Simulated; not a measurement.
The numbers below are computed, except where a source is named.
Lr64+, configuration [Kr] 4d3.

Level of theory: non-relativistic Kohn-Sham, LB94 model potential, spin-polarised, spherical densities, point nucleus; open shells are filled with parallel spins first (spin-orbit coupling, left out, can overturn this in heavy ions); relativity is left out, which matters for an element this heavy (a radial shooting solver on a logarithmic mesh with Libxc functionals).

Energy parts (eV):
| part | energy |
|---|---|
| kinetic | 820670.37 |
| electron-nucleus | -1774844.60 |
| Hartree | 144040.51 |
(The LB94 potential has no energy functional, so no total or exchange-correlation energy is given.)

Orbitals (lengths in bohr, moments of r in powers of bohr; <r^-3> diverges for s and p1/2; r(max) is where P^2 peaks):
| orbital | occ. | eigenvalue (eV) | r(max) | <r^-3> | <1/r> | <r^2> |
|---|---|---|---|---|---|---|
| 1s up | 1 | -131112.0 | 0.009744 | - | 102.5 | 0.0002870 |
| 1s down | 1 | -131112.3 | 0.009744 | - | 102.5 | 0.0002870 |
| 2s up | 1 | -26426.24 | 0.05251 | - | 24.45 | 0.004357 |
| 2s down | 1 | -26423.28 | 0.05250 | - | 24.45 | 0.004356 |
| 2p up | 3 | -25792.56 | 0.04057 | 40250 | 24.51 | 0.003187 |
| 2p down | 3 | -25790.99 | 0.04057 | 40260 | 24.51 | 0.003187 |
| 3s up | 1 | -9573.208 | 0.1397 | - | 9.909 | 0.02492 |
| 3s down | 1 | -9574.019 | 0.1398 | - | 9.905 | 0.02493 |
| 3p up | 3 | -9267.824 | 0.1306 | 9692 | 9.876 | 0.02254 |
| 3p down | 3 | -9267.565 | 0.1306 | 9678 | 9.871 | 0.02255 |
| 3d up | 5 | -8707.074 | 0.1010 | 1781 | 9.810 | 0.01679 |
| 3d down | 5 | -8704.089 | 0.1011 | 1780 | 9.806 | 0.01681 |
| 4s up | 1 | -4744.632 | 0.2846 | - | 5.069 | 0.09165 |
| 4s down | 1 | -4734.669 | 0.2845 | - | 5.072 | 0.09164 |
| 4p up | 3 | -4601.635 | 0.2786 | 3337 | 5.031 | 0.08885 |
| 4p down | 3 | -4591.947 | 0.2785 | 3345 | 5.036 | 0.08880 |
| 4d up | 3 | -4348.742 | 0.2610 | 600.7 | 4.952 | 0.08099 |
| 4d down | 0 | -4340.513 | 0.2607 | 604.1 | 4.962 | 0.08085 |

The highest occupied level is 4d up at -4348.7 eV. For comparison, the ionisation energy in NIST's Atomic Spectra Database is 4448 eV (theoretical). In exact Kohn-Sham theory the highest level is minus the ionisation energy, but local and semilocal functionals leave it too shallow, through self-interaction and a potential that decays too fast; potentials with the right tail come closer. The electron density at the nucleus is 7.926e+05 e/bohr^3. The density falls to 0.001 e/bohr^3 at r = 0.75 bohr. The spin density at the nucleus is -3.50 e/bohr^3 (1s 1.21, 2s -11.70, 3s 11.32, 4s -4.32).

Cost: the run behind this took 0.19 s on one thread (processor not recorded).
